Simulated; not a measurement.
Reaction (ligand exchange at the Si–O bond): `O[Si]Cl` + CH₃OH → `CO[Si]Cl` + H₂O

Gas-phase electronic energies from the program, PBE0-D4/def2-TZVP geometries. CBS: MP2 limit from def2 TZ/QZ plus the TZ coupled-cluster correction, frozen cores. This one scheme is used for every species. Functionals use def2-TZVPP. Each species was taken in one conformer, which may not be the lowest.

`O[Si]Cl`:

Z-matrix (Å, degrees):
```
O
Si 1 1.637
H 1 0.963 2 120.4
Cl 2 2.110 1 101.3 3 -0.0
```

CH₃OH:

```xyz
6

C    -0.001   -0.236    0.267
O     0.146    1.022   -0.351
H     0.215   -0.099    1.326
H     0.699   -0.981   -0.130
H    -1.021   -0.630    0.175
H    -0.038    0.925   -1.287
```

`CO[Si]Cl`:

Cartesian coordinates in Å:
```
C -0.843 0.124 -0.079
O 0.315 0.243 -0.880
Si 1.910 -0.001 -0.701
Cl 2.070 -0.657 1.304
H -0.597 -0.238 0.921
H -1.322 1.102 -0.005
H -1.533 -0.572 -0.560
```

H₂O:

Cartesian coordinates in Å:
```
O 0.139 0.353 -0.087
H 0.561 -0.494 -0.243
H -0.700 0.141 0.329
```

```csv
level,ΔE (kJ/mol)
r2SCAN,-5.0
MP2/CBS(def2),-11.0
```

(1) What does CCSD(T)/CBS give? (Best estimate.)

Largest T1 diagnostic among the species: 0.014.

Answers

(1) Computed: -8.9 kJ/mol. The listed levels differ from it by 3.9, -2.1 kJ/mol.

At CCSD(T), def2-SVP lies +3.1 kJ/mol from the extrapolated value and def2-TZVPP +1.9 kJ/mol. Leaving LDA and LC-ωPBE aside and taking each functional with its dispersion term where it has one, the values, not all of them listed here, spread over 5.2 kJ/mol, from BLYP-D4 to B97M-V. LDA lies −4.6 kJ/mol from PBE without D4.

CCSD(T)/CBS has its own doubt, a few kJ/mol and more with outer-core shells, so smaller differences from it don't rank the levels.

Wall times of runs on species here (3 to 7 atoms): CCSD(T)/def2-SVP single point (4 runs), 0.15 to 1.9 s each; BLYP-D4/def2-TZVPP single point (4 runs), 0.2 to 1.9 s each; PBE0-D4/def2-TZVPP single point (4 runs), 0.2 to 2.6 s each; CCSD(T)/def2-TZVPP single point (4 runs), 0.3 to 48 s each; PBE0-D4/def2-TZVP relaxation (4 runs), 0.8 to 24 s each; PBE0-D4/def2-TZVP vibrational analysis (4 runs), 0.8 to 85 s each. They ran on 2 threads (processor not recorded). The program was a development build.
